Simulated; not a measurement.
Reactions of C₃H₉BS, SMILES `CCCBS`.

Calculated with an electronic-structure code (gas phase, PBE0-D4/def2-TZVP geometries, no zero-point term in ΔE). CBS: MP2 limit from def2 TZ/QZ plus the TZ coupled-cluster correction, frozen cores. This one scheme is used for every species. DFT in def2-TZVPP. Triplets are unrestricted, without spin–orbit coupling. For Br outer-core shells are correlated without core-valence functions, which leaves a few kJ/mol of doubt a bond. Scalar relativity is left out up to krypton. Each species was taken in one conformer, which may not be the lowest.

```
                                                   reaction  CCSD(T)/CBS(def2) (kJ/mol)
`CCCBS` + `[CH3][AlH][CH]=O` → `[CH3][AlH][BH]S` + `CCCC=O`                           9
                           `CCCBS` + CH₃OH → `CCCOC` + `BS`                           ?
                          `CCCBS` + `BO` → `BOCBS` + ethane                           ?
                `CCCBS` + `C1=CCCC1` → `CC1C=CCC1` + `CCBS`                           ?
          `CCCBS` + `N[SiH](O)F` → `O[SiH](F)NBS` + propane                        -105
                    `CCCBS` + `BN=CO` → `B/N=C\OCC` + `CBS`                          37
                            `CCCBS` + PH₃ → `PBS` + propane                         -20
                       `CCCBS` → `[CH2]` (triplet) + `CCBS`                         438
                              `CCCBS` + NH₃ → `CCCBN` + H₂S                         -36
                      `CCCBS` + `CCCBr` → `CCBS` + `CCCCBr`                           2
```

Task: Fill in the missing values. (Estimate.)

Result: the program gave: `CCCBS` + CH₃OH → `CCCOC` + `BS`: +66.9 kJ/mol; `CCCBS` + `BO` → `BOCBS` + ethane: +48.1 kJ/mol; `CCCBS` + `C1=CCCC1` → `CC1C=CCC1` + `CCBS`: -3.4 kJ/mol.

Largest T1 diagnostic: 0.016, for `PBS`.

Wall times of runs on species here (3 to 16 atoms): PBE0-D4/def2-TZVPP single point (27 runs), 0.25 to 4.6 s each on 2 to 4 threads, plus one NVIDIA H100 GPU for 2 of the runs; PBE0-D4/def2-TZVP vibrational analysis (21 runs), 1.9 s to 4.3 min each on 2 to 4 threads, plus one NVIDIA H100 GPU for 2 of the runs. They ran on various AMD EPYC, Arm Neoverse and Intel Xeon processors (where recorded). Some hosts and some GPUs were shared with other jobs. The program was a development build.
